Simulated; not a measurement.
The seaborgium ion Sg+ inside a hard spherical wall (all orbitals vanish at R), configuration held at [Rn] 5f14 6d3 7s2 and not refilled when levels cross. Method: scalar-relativistic Kohn-Sham, LDA (Slater exchange, VWN5 correlation), spin-polarised, spherical densities, point nucleus; open shells are filled with parallel spins first (spin-orbit coupling, left out, can overturn this in heavy ions); computed with a radial shooting solver on a logarithmic mesh with Libxc functionals. Eigenvalues in eV for spin up, with the zero of energy where the potential of the charges vanishes at infinity; a dash marks a level that is unbound or too diffuse for the functional's potential to be trusted. A positive occupied level is held by the wall or, in an anion where self-interaction has pushed it up, behind a barrier. The pressure on the wall is -dE/dV.

R (bohr)  E (hartree)  kinetic (hartree)    e(6p)    e(5f)    e(7s)    e(6d)  e(7p, empty)  e(7d, empty)  pressure (GPa)
free      -40514.5550          51859.508  -50.106  -39.039  -15.060  -12.715        -7.262        -2.154               0
15        -40514.5550          51859.508  -50.106  -39.039  -15.060  -12.715        -7.262        -2.097        < 0.0001
10        -40514.5550          51859.509  -50.105  -39.038  -15.059  -12.714        -7.247        -1.498        0.000733
6         -40514.5374          51859.682  -49.599  -38.505  -14.593  -12.257        -5.857         4.323            1.86
5         -40514.4674          51860.190  -48.456  -37.272  -13.313  -11.163        -3.073        11.028            13.0
4         -40514.1267          51862.108  -45.377  -33.840   -8.658   -7.791         5.622        27.353             101
3.5       -40513.5819          51864.814  -42.266  -30.279   -2.478   -3.849        16.144        44.262             313
1.5       -40435.4446          52164.751   125.37   100.56   410.46   223.70        528.72        644.30          254000

Cost: 8 timed runs behind this took 0.28 to 0.32 s of wall time each (median 0.3 s), on one thread (processor not recorded).
